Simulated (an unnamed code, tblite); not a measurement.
Removing and adding an electron: BCl2Ph (C6H5BCl2). Charge 0, multiplicity 1. Geometry: PBE-D4/def2-SVP. The unnamed code, gas phase; energy differences of separate SCF runs; the oxidised species was run as a doublet alone; the reduced species was run as a doublet alone.

```xyz
14

B     0.488    0.838   -2.183
Cl    1.624    2.171   -2.427
Cl   -0.270    0.152   -3.626
C     0.171    0.293   -0.764
C     0.784    0.851    0.386
C     0.499    0.361    1.666
C    -0.408   -0.700    1.825
C    -1.028   -1.269    0.699
C    -0.741   -0.777   -0.579
H     1.494    1.683    0.262
H     0.985    0.807    2.548
H    -0.633   -1.087    2.831
H    -1.738   -2.101    0.823
H    -1.227   -1.223   -1.461
```

The xTB rows come from tblite. Correlated methods freeze 17 core orbitals. The rows differ in basis, and correlated rows in double-zeta sets carry the largest basis error. HOMO above LUMO, or a gap near zero within one spin, warns that the state may not be the lowest or that an electron is smeared out.

Question: Estimate orbital energies and vertical ionisation energies and electron affinities at: GFN1-xTB; GFN2-xTB; PBE-D4/def2-TZVP; PBE-D4/def2-TZVPD; PBE0-D4/def2-TZVP; PBE0-D4/def2-TZVPD; ωB97M-V/def2-TZVP; ωB97M-V/def2-TZVPD; MP2/def2-SVP; CCSD/def2-SVP; CCSD(T)/def2-SVP.

Answer: 
```tsv
level	−HOMO (eV)	vertical IE (eV)	−LUMO (eV)	vertical EA (eV)	HOMO–LUMO gap (eV)	IE − EA (eV)	remarks
GFN1-xTB	12.26	14.65	8.56	5.99	3.70	8.67	–
GFN2-xTB	11.45	13.83	8.08	5.46	3.36	8.37	–
PBE-D4/def2-TZVP	6.69	9.36	2.96	–	3.73	–	gap within one spin near zero (+1 doublet)
PBE-D4/def2-TZVPD	6.72	–	3.02	0.77	3.70	–	HOMO above zero (-1 doublet)
PBE0-D4/def2-TZVP	7.67	9.47	2.16	–	5.50	–	–
PBE0-D4/def2-TZVPD	7.69	–	2.22	0.73	5.47	–	HOMO above zero (-1 doublet)
ωB97M-V/def2-TZVP	9.74	9.48	0.21	–	9.53	–	–
ωB97M-V/def2-TZVPD	9.76	–	0.29	0.51	9.48	–	–
MP2/def2-SVP	–	9.78	–	–	–	–	restricted SCF unstable (singlet), spin-contaminated (⟨S²⟩ 0.89) (+1 doublet)
CCSD/def2-SVP	–	9.31	–	–	–	–	restricted SCF unstable (singlet), spin-contaminated (⟨S²⟩ 0.89) (+1 doublet)
CCSD(T)/def2-SVP	–	9.38	–	–	–	–	restricted SCF unstable (singlet), spin-contaminated (⟨S²⟩ 0.89) (+1 doublet)
```

Run but left out: HF/def2-SVP (singlet: restricted singlet, unstable towards broken spin symmetry).   A HOMO above zero means that the electron is unbound at that level or that self-interaction error raises the level; the energy of removing that electron tells which. Raw xTB energy differences between charge states are shifted by several eV; the methods need an empirical correction for them.

Run times (inputs of 14 atoms), wall time on AMD EPYC 7R13, plus one NVIDIA H100 GPU: PBE0-D4/def2-TZVPD single point in the unnamed code (2 runs), 5.5 to 7.5 s each on one NVIDIA H100 GPU, with 2 threads; PBE0-D4/def2-TZVP single point in the unnamed code (2 runs), 5.5 to 17 s each on one NVIDIA H100 GPU, with 2 threads; wB97M-V/def2-TZVPD single point in the unnamed code (2 runs), 14 to 15 s each on one NVIDIA H100 GPU, with 2 threads. The hosts and some GPUs were shared, and the unnamed code was a development build.
